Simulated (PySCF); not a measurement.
NICS in rings of unrelated molecules.

Definitions: NICS(0) = −σiso at the ring centroid; NICS(1) = −σiso and NICS(1)zz = −σzz at ±1 Å along the ring normal z. Level: GIAO PBE0/pcSseg-1 (PySCF, non-relativistic, gas phase) on the GFN2-xTB geometries, one conformer each. Atom numbers follow the mapped SMILES.

Problem. Order these rings by mean NICS(1)zz, lowest (most negative) first (ppm).
A. ring C3–C4–C5–C6–O7 in `[CH3:1][PH:2][c:3]1[cH:4][cH:5][cH:6][o:7]1`
B. ring C3–C4–C5 in `[O:1]=[P:2]1([CH:3]2[CH2:4][CH2:5]2)[CH:6]=[CH:7]1`
C. ring N4–C5–C6–C7–C8 in `[CH3:1]/[CH:2]=[P:3]/[N:4]1[CH2:5][CH2:6][CH2:7][CH2:8]1`
D. ring N3–Si4–C5–N6–Si7 in `[CH3:1][CH2:2][N:3]1[SiH2:4][CH2:5][NH:6][Si@H:7]1[CH3:8]`
E. ring C3–C4–P7 in `[CH2:1]=[CH:2][C:3]1=[C:4]([O:5][CH3:6])[PH:7]1`

Solution. A (-26.5), B (-24.8), E (-12.4), C (-4.2), D (-0.6).

```json
{"SMILES": "CPc1ccco1", "ring": "5-membered ring with O; formal bonds all aromatic", "NICS(0)": "-11.7", "NICS(1)": "-10.3", "NICS(1)zz": "-26.5", "HOMA": "0.49", "rms pucker (Å)": "0.00", "ring atoms with four or more neighbours": "0"}
{"SMILES": "O=P1(C2CC2)C=C1", "ring": "3-membered carbocycle; formal bonds all single", "NICS(0)": "-44.8", "NICS(1)": "-9.1", "NICS(1)zz": "-24.8", "HOMA": "–", "rms pucker (Å)": "0.00", "ring atoms with four or more neighbours": "3"}
{"SMILES": "C=CC1=C(OC)P1", "ring": "3-membered ring with P; formal bonds 1 double, 2 single", "NICS(0)": "-27.8", "NICS(1)": "-6.6", "NICS(1)zz": "-12.4", "HOMA": "-1.04", "rms pucker (Å)": "0.00", "ring atoms with four or more neighbours": "0"}
{"SMILES": "C/C=P/N1CCCC1", "ring": "5-membered ring with N; formal bonds all single", "NICS(0)": "-6.9", "NICS(1)": "-3.7", "NICS(1)zz": "-4.2", "HOMA": "–", "rms pucker (Å)": "0.18", "ring atoms with four or more neighbours": "4"}
{"SMILES": "CCN1[SiH2]CN[Si@H]1C", "ring": "5-membered ring with 2 N and 2 Si; formal bonds all single", "NICS(0)": "-5.8", "NICS(1)": "-2.5", "NICS(1)zz": "-0.6", "HOMA": "–", "rms pucker (Å)": "0.11", "ring atoms with four or more neighbours": "3"}
```

NICS(0) gives another order. The isotropic NICS(1) gives the same order. HOMA uses Krygowski's 1993 parameters; it is left out where a ring has a four-coordinate atom, a triple bond, no multiple bond or a kind of bond without parameters. NICS(1) and NICS(1)zz are means over the two faces.

Time and hardware: 5 timed runs behind this (PBE0/pcSseg-1 NMR shielding; inputs of 14 to 22 atoms) took 54 s to 1.7 min of wall time each (median 56 s), on one thread of Arm Neoverse V1 (where recorded). Some hosts were shared, so the times are rough.
